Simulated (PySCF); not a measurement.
Mayer bond orders and bond lengths

[Ir(CO)6]3+, C6IrO6 (charge +3 and singlet state).
Structure used (PBE0-D3(BJ)/def2-SVP), in Å, numbered top down from 1:
```xyz
13
C6IrO6 angstrom
Ir     0.0029   -0.0034    0.0018
C     -0.0186   -0.0165    2.0572
O     -0.0309   -0.0230    3.1691
C      0.0234    0.0083   -2.0533
O      0.0311    0.0142   -3.1653
C      2.0586    0.0001    0.0221
O      3.1706    0.0015    0.0329
C     -2.0521   -0.0072   -0.0180
O     -3.1641   -0.0094   -0.0271
C     -0.0006    2.0513    0.0115
O     -0.0024    3.1634    0.0167
C      0.0062   -2.0598   -0.0094
O      0.0065   -3.1717   -0.0159
```

Bond orders from the PBE0/pcSseg-1 (def2-TZVP on Ir) density (PySCF). The ion is multiply charged and computed without counter-ions or solvent. Atoms past krypton carry effective core potentials; spin–orbit coupling is left out.

Give the Mayer order of every bond, beside its length.

```csv
bond,length (Å),Mayer order
Ir1–C2,2.056,0.672
Ir1–C4,2.055,0.673
Ir1–C6,2.056,0.672
Ir1–C8,2.055,0.673
Ir1–C10,2.055,0.673
Ir1–C12,2.056,0.672
C2–O3,1.112,2.535
C4–O5,1.112,2.535
C6–O7,1.112,2.536
C8–O9,1.112,2.535
C10–O11,1.112,2.535
C12–O13,1.112,2.536
```

Sum the orders of all bonds at each heavy atom with more than one neighbour.

Ir1 4.035, C2 3.207, C4 3.208, C6 3.208, C8 3.208, C10 3.208, C12 3.208. Orders between atoms that aren't bonded are not in these sums.

The Mayer order sums products of elements of PS (density times overlap matrix) between the two atoms' basis functions, so it depends on the basis set.

Time and hardware: the PBE0/pcSseg-1 Ir:def2-TZVP NMR shielding run behind this (13 atoms in its input) needed 2.8 min of wall time on one thread of AMD EPYC, with a peak memory of 1.3 GiB. The host was shared, so the time is rough.
